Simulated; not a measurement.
Gas-phase electronic energies from the program, PBE0-D4/def2-TZVP geometries. CCSD(T)/CBS is the MP2 limit (def2-TZVPP, def2-QZVPP) plus CCSD(T) − MP2 in def2-TZVPP, frozen cores. This one scheme is used for every species. Functionals use def2-TZVPP. HSE06 is defined as in plane-wave codes. One conformer a species, not always the lowest.

Consider the ligand exchange at a B–O bond: `FB(Cl)OC(F)(F)F` + H₂S → `FB(S)Cl` + `OC(F)(F)F`.

```tsv
level	ΔE (kJ/mol)
r2SCANh-D4	34.2
ωB97X-V	37.4
HSE06	27.7
CCSD/CBS(def2)	40.0
```

What does CCSD(T)/CBS give? (An estimate is asked.)

The program gave: +37.0 kJ/mol. The listed levels differ from it by -2.8, 0.4, -9.3, 3.0 kJ/mol.

Largest T1 diagnostic among the species: 0.012.

Leaving LDA and LC-ωPBE aside and taking each functional with its dispersion term where it has one, the values, not all of them listed here, spread over 19.5 kJ/mol, from PBE-D4 to BHLYP-D4. LDA lies +7.2 kJ/mol from PBE without D4. In def2-TZVPP, CCSD(T) changes the Hartree–Fock value by −12.9 kJ/mol (the triples alone add −3.0 kJ/mol) and MP2 changes it by −18.7 kJ/mol. At CCSD(T), def2-SVP lies +8.9 kJ/mol from the extrapolated value and def2-TZVPP +2.4 kJ/mol.

CCSD(T)/CBS has its own doubt, a few kJ/mol and more with outer-core shells, so smaller differences from it don't rank the levels.

Wall times of runs on species here (3 to 8 atoms): CCSD(T)/def2-SVP single point (4 runs), 0.15 to 2.5 s each on 2 threads, plus one NVIDIA H100 GPU for one of the runs; PBE0-D4/def2-TZVP vibrational analysis (4 runs), 2.9 s to 1.8 min each on 2 threads, plus one NVIDIA H100 GPU for one of the runs. The processor was AMD EPYC 7R13 (where recorded). Some hosts and some GPUs were shared with other jobs. The program was a development build.
